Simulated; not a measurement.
H₄O₂SSiTe, SMILES `O[Si](O)(S)[TeH]`. The species carries charge 0 and has multiplicity 1. Te: def2 effective core potential.

```tsv
atom	x (Å)	y (Å)	z (Å)
O1	0.609	-0.737	-1.135
Si2	0.033	0.282	0.012
O3	0.281	1.870	-0.292
S4	1.079	-0.301	1.772
Te5	-2.449	0.238	0.130
H6	0.092	-0.787	-1.943
H7	1.170	2.204	-0.148
H8	1.606	-1.378	1.165
H9	-2.422	-1.390	0.440
```

Q: List the harmonic frequencies (cm⁻¹, unscaled) at PBE0-D4/def2-TZVP. (Best estimate.)

A: the program gave: 73, 121, 153, 182, 205, 221, 272, 306, 319, 397, 524, 574, 726, 810, 866, 882, 969, 2157, 2718, 3892, 3894.

Q: Is this a minimum?

A: Yes, all 21 modes are real.

Q: Give the ideal-gas thermochemistry at 298.15 K and 1 bar (rigid rotor, harmonic oscillator; point group C1, symmetry number 1).

A: Zero-point energy 121.2 kJ/mol; H(298) − E = 147.1 kJ/mol; entropy 397.8 J/(mol·K), of which translation 176.3, rotation 123.6, vibration 97.9; G(298) − E = 28.5 kJ/mol. Modes under 100 cm⁻¹ are hindered rotations or soft bends, so the harmonic entropy is rough.

Q: And at 400, 500, 600, 800 and 1000 K?

A: 
```tsv
T (K)	H − E (kJ/mol)	S (J/mol/K)	G − E (kJ/mol)
400	161.1	438.0	-14.1
500	176.0	471.2	-59.6
600	191.7	499.8	-108.2
800	224.7	547.3	-213.1
1000	259.4	585.9	-326.6
```

Wall times of runs on this molecule (9 atoms): PBE0-D4/def2-TZVP relaxation, 70 s; PBE0-D4/def2-TZVP vibrational analysis, 3.5 min. They ran on 4 threads of virtual AMD Turin. The hosts were shared, so the times are rough. The program was a development build.
